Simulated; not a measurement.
Results of a calculation; reference values are marked as such.
Q: Fm84+, 16 electrons, occupied as [Ne] 3s2 3p4. Level of theory: non-relativistic Kohn-Sham, PBE, spin-polarised, spherical densities, point nucleus; open shells are filled with parallel spins first (spin-orbit coupling, left out, can overturn this in heavy ions); relativity is left out, which matters for an element this heavy (a radial shooting solver on a logarithmic mesh with Libxc functionals). Some entries of the table are withheld. Estimate them.

orbital  occ.  eigenvalue (hartree)  r(max) (bohr)  <r> (bohr)
1s up       1             -4680.200        0.01004     0.01511
1s down     1             -4679.839        0.01004     0.01511
2s up       1             -1052.449        0.05388     0.06237
2s down     1             -1052.194        0.05389     0.06235
2p up       3             -1032.959        0.04164     0.05251
2p down     3             -1032.590        0.04165     0.05251
3s up       1             -439.7693         0.1392      0.1453
3s down     1             -438.7451         0.1392      0.1454
3p up       3             -432.1236         0.1295         (1)
3p down     1             -431.0598         0.1296         (2)

A: 
(1) 3p up <r> (bohr): 0.1364
(2) 3p down <r> (bohr): 0.1365

Cost: the run behind this took 0.07 s (wall time) on one thread (processor not recorded).
